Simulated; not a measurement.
Search for a first-order saddle point of C₂H₉NSi, closed shell.

Input (in.yaml):

```yaml
crystal:
  periodic: [false, false, false]
  atoms:
    - {symbol: Si, position_ang: [-0.287762, 0.071942, -0.558810]}
    - {symbol: N, position_ang: [0.818515, 1.283500, 0.475148]}
    - {symbol: C, position_ang: [-1.612442, 0.325773, 0.615161]}
    - {symbol: H, position_ang: [-0.188763, 1.179127, 1.080840]}
    - {symbol: H, position_ang: [-0.238546, 0.727160, -1.907425]}
    - {symbol: C, position_ang: [0.678345, -1.536795, -0.559931]}
    - {symbol: H, position_ang: [1.001129, 2.218460, 0.105364]}
    - {symbol: H, position_ang: [1.656737, 0.936663, 0.945700]}
    - {symbol: H, position_ang: [-2.433779, 0.996893, 0.324342]}
    - {symbol: H, position_ang: [-1.990523, -0.554411, 1.154961]}
    - {symbol: H, position_ang: [0.758006, -1.934748, 0.464103]}
    - {symbol: H, position_ang: [0.147930, -2.289967, -1.163606]}
    - {symbol: H, position_ang: [1.691252, -1.423495, -0.975848]}
basis:
  gaussian: {orbitals: def2-TZVP}
hamiltonian: {xc: pbe0, dispersion: d4}
saddle:
  f_tol: 0.01
  max_steps: 50
  order_check: false
  mode_guess:
    - [-0.2658, -0.1416, -0.0361]
    - [-0.0251, 0.0311, 0.0846]
    - [-0.2330, -0.2117, -0.2098]
    - [0.7653, 0.3550, 0.0152]
    - [0.0158, 0.0219, 0.0344]
    - [-0.0097, -0.0014, 0.0025]
    - [-0.0273, 0.0321, 0.0544]
    - [-0.0187, 0.0257, 0.0662]
    - [-0.1052, -0.0119, -0.0257]
    - [-0.0972, -0.0946, 0.0121]
    - [-0.0068, -0.0043, -0.0001]
    - [0.0196, -0.0231, 0.0004]
    - [-0.0120, 0.0227, 0.0020]
```

An equivalent command:

```bash
dft run in.yaml --threads 4 --pin off --events-out ev --progress --plain
```

Output of the program:

```
Functional definition: PBE0
  name "PBE0"
  cite "Adamo & Barone, J. Chem. Phys. 110, 6158 (1999) doi:10.1063/1.478522"
  cite "Perdew, Burke & Ernzerhof, Phys. Rev. Lett. 77, 3865 (1996) doi:10.1103/PhysRevLett.77.3865"
  parent pbe
  parameter a = 0.25
  parameter kappa = 0.804
  parameter beta = 0.06672455060314922
  exchange = (1 - a)*pbe_x(kappa = kappa, mu = beta*pi^2/3) + a*exact_x
  correlation = pbe_c(beta = beta)
1179 factors; their error is unknown
mean field evaluation 1: about -11566.9003 eV, gradient 8.1e1 eV
mean field evaluation 2: about -11552.2357 eV, gradient 1.0e2 eV
mean field evaluation 4: about -11580.9157 eV, gradient 7.7e0 eV
mean field evaluation 8: about -11581.0494 eV, gradient 2.0e-1 eV
mean field evaluation 16: about -11581.0724 eV, gradient 2.4e-4 eV
mean field -11581.07240319 eV, -425.5965608845 hartree, gradient 2.1e-5 eV, S^2 0.000000; 0 other end points of the search recorded, 0 dependent functions left out
the calculation of the forces begins
reference -11581.07243581 eV, -425.5965620833 hartree; 21, 21 occupied and 163, 163 virtual orbitals, 1179 factors
these checks for a lower state are left out or cut short: stability, starts, cluster_reference, orbital_swaps, neighbouring_geometries, increment
1179 factors; their error is unknown
mean field -11581.07405949 eV, -425.5966217524 hartree, gradient 1.8e-6 eV, S^2 0.000000; 0 other end points of the search recorded, 0 dependent functions left out
the calculation of the forces begins
reference -11581.07409212 eV, -425.5966229514 hartree; 21, 21 occupied and 163, 163 virtual orbitals, 1179 factors
these checks for a lower state are left out or cut short: stability, starts, cluster_reference, orbital_swaps, neighbouring_geometries, increment
1179 factors; their error is unknown
mean field evaluation 32: about -11581.0723 eV, gradient 1.7e-6 eV
mean field -11581.07229022 eV, -425.5965567330 hartree, gradient 1.8e-6 eV, S^2 0.000000; 0 other end points of the search recorded, 0 dependent functions left out
the calculation of the forces begins
reference -11581.07232284 eV, -425.5965579318 hartree; 21, 21 occupied and 163, 163 virtual orbitals, 1179 factors
saddle step   1: F+E_penalty+E_count = -11581.27929251 eV  max|allowed force component| = 2.683e-1 eV/Å  curvature = -6.8478 eV/Å²  mode residual = 9.09e-1 eV/Å²  Δτ_max = 0.0000 Å  (1 rotations, 3 force calls, 73 SCF iters)  cluster: 3 rotations left out, max|force component along them| = 3.806e-8 eV/Å
saddle step   2: F+E_penalty+E_count = -11581.29148187 eV  max|allowed force component| = 1.848e-1 eV/Å  curvature = -7.0399 eV/Å²  mode residual = 6.18e-1 eV/Å²  Δτ_max = 0.0177 Å  (1 rotations, 3 force calls, 76 SCF iters)  cluster: 3 rotations left out, max|force component along them| = 2.628e-8 eV/Å
saddle step   3: F+E_penalty+E_count = -11581.29453104 eV  max|allowed force component| = 1.217e-1 eV/Å  curvature = -7.0668 eV/Å²  mode residual = 6.02e-1 eV/Å²  Δτ_max = 0.0078 Å  (1 rotations, 3 force calls, 75 SCF iters)  cluster: 3 rotations left out, max|force component along them| = 2.301e-8 eV/Å
saddle step   4: F+E_penalty+E_count = -11581.29559102 eV  max|allowed force component| = 3.577e-2 eV/Å  curvature = -7.2954 eV/Å²  mode residual = 5.93e-1 eV/Å²  Δτ_max = 0.0079 Å  (1 rotations, 3 force calls, 75 SCF iters)  cluster: 3 rotations left out, max|force component along them| = 2.141e-8 eV/Å
saddle step   5: F+E_penalty+E_count = -11581.29532454 eV  max|allowed force component| = 5.188e-2 eV/Å  curvature = -7.5096 eV/Å²  mode residual = 5.99e-1 eV/Å²  Δτ_max = 0.0095 Å  (1 rotations, 3 force calls, 76 SCF iters)  cluster: 3 rotations left out, max|force component along them| = 2.957e-8 eV/Å
saddle step   6: F+E_penalty+E_count = -11581.29575852 eV  max|allowed force component| = 1.222e-2 eV/Å  curvature = -7.4415 eV/Å²  mode residual = 3.40e-1 eV/Å²  Δτ_max = 0.0068 Å  (1 rotations, 3 force calls, 76 SCF iters)  cluster: 3 rotations left out, max|force component along them| = 2.069e-8 eV/Å
saddle step   7: F+E_penalty+E_count = -11581.29576417 eV  max|allowed force component| = 1.139e-2 eV/Å  curvature = -7.4693 eV/Å²  mode residual = 3.77e-1 eV/Å²  Δτ_max = 0.0005 Å  (1 rotations, 3 force calls, 76 SCF iters)  cluster: 3 rotations left out, max|force component along them| = 2.131e-8 eV/Å
saddle step   8: F+E_penalty+E_count = -11581.29577730 eV  max|allowed force component| = 5.593e-3 eV/Å  curvature = -7.5688 eV/Å²  mode residual = 2.49e-1 eV/Å²  Δτ_max = 0.0016 Å  (1 rotations, 8 force calls, 182 SCF iters)  cluster: 3 rotations left out, max|force component along them| = 2.159e-8 eV/Å
saddle step   9: F+E_penalty+E_count = -11581.29580996 eV  max|allowed force component| = 1.555e-3 eV/Å  curvature = -7.5658 eV/Å²  mode residual = 2.63e-1 eV/Å²  Δτ_max = 0.0071 Å  (1 rotations, 7 force calls, 159 SCF iters)  cluster: 3 rotations left out, max|force component along them| = 2.164e-8 eV/Å
saddle step  10: F+E_penalty+E_count = -11581.29581817 eV  max|allowed force component| = 1.827e-3 eV/Å  curvature = -7.5653 eV/Å²  mode residual = 1.74e-1 eV/Å²  Δτ_max = 0.0031 Å  (1 rotations, 5 force calls, 118 SCF iters)  cluster: 3 rotations left out, max|force component along them| = 2.314e-8 eV/Å
saddle step  11: F+E_penalty+E_count = -11581.29582002 eV  max|allowed force component| = 8.812e-4 eV/Å  curvature = -7.5614 eV/Å²  mode residual = 1.74e-1 eV/Å²  Δτ_max = 0.0009 Å  (1 rotations, 9 force calls, 203 SCF iters)  cluster: 3 rotations left out, max|force component along them| = 2.388e-8 eV/Å
saddle step  12: F+E_penalty+E_count = -11581.29582289 eV  max|allowed force component| = 3.382e-4 eV/Å  curvature = -7.8590 eV/Å² (error put at 0.0060; -7.8648 at half of saddle.amplitude)  mode residual = 1.22e-1 eV/Å²  Δτ_max = 0.0036 Å  (1 rotations, 8 force calls, 183 SCF iters)  cluster: 3 rotations left out, max|force component along them| = 2.504e-8 eV/Å
Total energy: -11581.29585533 eV, -425.6047725992 hartree
Atom 0 at    -0.270356     0.080183    -0.546903 Å, force    -0.000338    -0.000003    -0.000140 eV/Å
Atom 1 at     0.812825     1.276583     0.468511 Å, force    -0.000012     0.000057    -0.000011 eV/Å
Atom 2 at    -1.606494     0.315311     0.605129 Å, force     0.000237    -0.000144    -0.000105 eV/Å
Atom 3 at    -0.195121     1.160188     1.081097 Å, force    -0.000019    -0.000062    -0.000026 eV/Å
Atom 4 at    -0.233650     0.726037    -1.892705 Å, force     0.000033    -0.000055     0.000127 eV/Å
Atom 5 at     0.676593    -1.529555    -0.553055 Å, force    -0.000069     0.000022     0.000052 eV/Å
Atom 6 at     0.980484     2.206494     0.098078 Å, force     0.000047     0.000110     0.000041 eV/Å
Atom 7 at     1.650675     0.933524     0.926976 Å, force     0.000068    -0.000140     0.000011 eV/Å
Atom 8 at    -2.406675     1.003549     0.333446 Å, force    -0.000101     0.000149     0.000016 eV/Å
Atom 9 at    -1.990412    -0.553324     1.138243 Å, force     0.000002     0.000018     0.000047 eV/Å
Atom 10 at     0.758618    -1.926796     0.462249 Å, force    -0.000007     0.000110     0.000150 eV/Å
Atom 11 at     0.142771    -2.271204    -1.152258 Å, force     0.000201    -0.000027    -0.000092 eV/Å
Atom 12 at     1.680840    -1.420888    -0.968809 Å, force    -0.000042    -0.000035    -0.000070 eV/Å
Dipole moment:     0.752646     0.165508    -0.038484 e Å

[the SCF lines of later steps are left out]
```

The lines “mean field evaluation” count trial sets of orbitals through the whole run, from several starts and some on an approximate energy, so they need not fall steadily or lie above the final value.

The run took about 100 s on 4 CPU threads (shared host).
